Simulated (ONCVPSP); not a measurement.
## Varying the ONCV potential for mendelevium

Base potential:

mendelevium (Md), optimised norm-conserving Vanderbilt (ONCV), made with ONCVPSP 4.0.1 (LDA (Perdew-Wang 92), non-relativistic). Core [Xe] 4f14 5d10 5f12, reference 6s2 6p6 6d1 7s2. Waves: 6s+7s: rc 2.05 bohr, ncon 4, nbas 8, qcut 5.7 1/bohr, 2 projectors; 6p: rc 1.85 bohr, ncon 5, nbas 10, qcut 5.3 1/bohr, 3 projectors, debl 0.8 Ha; 6d: rc 3.65 bohr, ncon 4, nbas 9, qcut 4.5 1/bohr, 1 projector. Local part: polynomial inside 1.55 bohr (lpopt 2, dvloc0 0 Ha). Core correction: polynomial model core, fcfact 0.65.

In the p channel the program set the typed energies aside and used -0.971, 0.250, 1.050 Ha.

Cutoffs, loose and tight: the cutoffs (Ha) at which the residual kinetic energy of the hardest occupied pseudo-wave falls to 1 and 0.1 mHa per electron. They do not see the model core or the augmentation charge, which bear on the density cutoff. Test errors are all-electron minus pseudo excitation energies from the reference, over the configurations 6s2 6p6 6d1 7s1; 6s2 6p6 6d1 7s0; 6s2 6p6 6d0 7s0; 6s2 6p6 6d1.5 7s1.5. A dash means not determined; rows that change the core or the reference have their own tests.

A true bound ghost makes a file unfit for plane-wave use even where its test errors are small: the radial tests pick states by their node count and pass the ghost by.

```csv
change,outcome,"cutoff, loose","cutoff, tight",bound ghosts,GHOST(+) flags above zero,largest test error (meV)
base,"generated, projector energies reset by the program",17 Ha,87 Ha,none,"s, p",-35
p: qcut 3.4,"generated, projector energies reset by the program",84 Ha,99 Ha,p,s,-34
p: qcut 4.5,"generated, projector energies reset by the program",57 Ha,96 Ha,p,s,-34
p: qcut 4.8,"generated, projector energies reset by the program",38 Ha,93 Ha,p,s,-34
p: qcut 5.7,"generated, projector energies reset by the program",15 Ha,61 Ha,none,"s, p",-35
p: qcut 6.2,"generated, projector energies reset by the program",16 Ha,25 Ha,none,"s, p",-35
p: qcut 7.4,"failed: ERROR pspot: first pseudo wave function has node, program will stop",–,–,–,–,–
p: qcut 8,"failed: ERROR pspot: first pseudo wave function has node, program will stop",–,–,–,–,–
```

**Question.** What comes out with this change to the base: p: qcut 3.9?

**Answer.** outcome: generated, projector energies reset by the program; cutoff, loose: 81 Ha; cutoff, tight: 99 Ha; bound ghosts: p; GHOST(+) flags above zero: s; largest test error (meV): -34.

**Question.** What comes out with this change to the base: p: qcut 6.6?

**Answer.** outcome: generated, projector energies reset by the program; cutoff, loose: 18 Ha; cutoff, tight: 21 Ha; bound ghosts: none; GHOST(+) flags above zero: s; largest test error (meV): -35.

Reading the sweep of the qcut of the p channel (base included, trends over the rows without a ghost): The loose cutoff stays near 16 Ha. The median size of the test errors (rows with all tests solved) stays near 4.0 meV. Bound ghosts are found at 3.4, 3.9, 4.5, 4.8 1/bohr. The generation fails at 7.4, 8 1/bohr.

Run times: 10 timed runs behind this (2 unconverged or failed) lasted 1.5 to 9.2 s of wall time each (median 8.4 s), on one thread (processor not recorded).
